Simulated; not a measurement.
Results of a calculation; reference values are marked as such.
All-electron atom: neutral darmstadtium in [Rn] 5f14 6d9 7s1 (a chosen configuration; the ground configuration is not known). Level of theory: scalar-relativistic Kohn-Sham, LDA (Slater exchange, Perdew-Wang correlation), spin-polarised, spherical densities, finite nucleus; open shells are filled with parallel spins first (spin-orbit coupling, left out, can overturn this in heavy ions); Fermi nuclear charge, rms radius 6.05 fm (estimated from 0.836 A^(1/3) + 0.57 fm); hard spherical wall at 7 bohr (a radial shooting solver on a logarithmic mesh with Libxc functionals).

Radial electron density D(r) = 4 pi r^2 rho(r):

```
   r/bohr * D(r) (the largest magnitude, 229, reaches the edge; | marks zero)
 0.002444 |                              *
 0.002868 |                                 *
 0.003339 |                                    *
 0.003887 |                                      *
 0.004525 |                                        *
 0.005268 |                                        *
 0.006133 |                                        *
  0.00714 |                                       *
 0.008312 |                                      *
 0.009754 |                                    *
  0.01136 |                                  *
  0.01322 |                                  *
  0.01539 |                                   *
  0.01792 |                                       *
  0.02086 |                                            *
  0.02428 |                                                 *
  0.02827 |                                                     *
  0.03317 |                                                      *
  0.03862 |                                                    *
  0.04496 |                                               *
  0.05233 |                                           *
  0.06093 |                                           *
  0.07093 |                                               *
  0.08257 |                                                    *
  0.09613 |                                                      *
   0.1128 |                                                 *
   0.1313 |                                         *
   0.1529 |                                    *
    0.178 |                                     *
   0.2072 |                                         *
   0.2412 |                                        *
   0.2808 |                                *
   0.3269 |                      *
   0.3836 |                *
   0.4466 |                *
   0.5199 |                *
   0.6053 |               *
   0.7046 |           *
   0.8203 |        *
    0.955 |      *
    1.112 |    *
    1.305 |   *
    1.519 |  *
    1.768 | *
    2.058 |*
    2.396 |*
     2.79 |*
    3.248 *
    3.781 *
    4.437 *
    5.165 *
    6.013 *
```

D(r) has 5 maxima, at r = 0.00557, 0.0321, 0.0931, 0.219, 0.504 bohr, and minima at 0.0127, 0.0567, 0.159, 0.422 bohr, inside which lie 1.79, 10.50, 30.32, 62.98 electrons.

Cost: the run behind this took 0.38 s of wall time on one thread (processor not recorded).
